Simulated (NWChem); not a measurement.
```csv
,SMILES,formula,geometry optimised at
A,[F][W]([F])([F])([F])=[S],WSF4,PBE0/def2-SVP
B,[SH][Pb][NH2],"PbNH3S, singlet",PBE-D3(BJ)/def2-SVP
C,[NH]=[Mo]([F])([F])=[S],MoNHSF2,PBE0/def2-SVP
D,Br[Si]F,"SiBrF, singlet",B3LYP/6-31G* (spherical d)
```

Rank by dipole moment, lowest first, as NWChem gives it at M05-2X/def2-SVP; def2 core potentials past Kr. Flexible species stand in one conformer each, which need not be the lowest.

A (1.13 D), D (1.61 D), C (2.21 D), B (3.15 D)
